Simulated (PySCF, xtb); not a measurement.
C₃H₅ClOSi, SMILES [Si@@H]1(Cl)C=COC1.

GFN2-xTB in xtb at its own geometry gives an orbital gap of 4.18 eV and a dipole moment of 1.40 D.

Geometry: B3LYP-D3(BJ)/def2-SVP. The structure was generated by enumeration; whether it is a known compound was not checked. One conformer was computed; it need not be the lowest.

What does PBE/def2-TZVP in PySCF give? (The exact figures need the calculation; the answer reports its results.)

gap 4.56 eV (levels -5.94 and -1.37 eV), dipole 1.56 D.
